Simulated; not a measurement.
## Energy profile

The step: CH₅NOSi ([NH2][C]([O])[SiH3]) + HF → CH₅NOSi ([NH][C]([OH])[SiH3]) + HF; bonds formed: H1–F7, O5–H6; bonds broken: H1–N2, H6–F7 (atoms numbered as in the saddle structure below).

```
11
angstrom
H 1.7864 1.0721 0.0053
N 1.2449 0.0083 -0.1563
C -0.0262 0.1628 0.0371
Si -1.3266 -1.2252 -0.0960
O -0.4770 1.3390 0.3477
H 0.3687 1.9712 0.3776
F 1.7319 2.2582 0.2684
H 1.5892 -0.9067 -0.3976
H -1.9769 -1.3746 1.2255
H -0.6057 -2.4650 -0.4771
H -2.3085 -0.8402 -1.1346
```

Electronic energies by CCSD(T) at an estimated basis limit (MP2 extrapolated from triple and quadruple zeta, plus CCSD(T) − MP2 in triple zeta), on PBE0-D4/def2-TZVP structures; CH$_{6}$FNOSi, singlet; no counterpoise correction. Computed with an electronic-structure code (basis: def2-TZVPP and def2-QZVPP); correlated methods freeze the cores. Extrapolation: Hartree–Fock as exp(−7.88 √X), correlation as X^−2.97.

**Question.** Give the profile in kcal/mol, counted from the separated reactants. (Judge from chemistry; the value comes from the calculation.)

**Answer.** Computed:
| point | kcal/mol |
| --- | --- |
| separated: CH$_{5}$NOSi (linked as [NH2][C]([O])[SiH3]; H1, N2, C3, Si4, O5, H8, H9, H10, H11; singlet) + HF (H6, F7; singlet) | 0.00 |
| start structure | -13.30 |
| saddle | 0.60 |
| end structure | -4.51 |
| separated: HF (H1, F7; singlet) + CH$_{5}$NOSi (linked as [NH][C]([OH])[SiH3]; N2, C3, Si4, O5, H6, H8, H9, H10, H11; singlet) | 9.06 |

T1 diagnostic: at most 0.017.

For scale, one of the runs: CCSD(T)/def2-TZVPP, 250 basis functions, launched by `dft run in.yaml --threads 8 --pin off --events-out ev --progress --plain --max-ram 19148MiB`. Hardware: 8 CPU threads of an Intel Xeon Platinum 8259CL, shared host. Wall time 54 s; peak host memory 5.6 GiB.
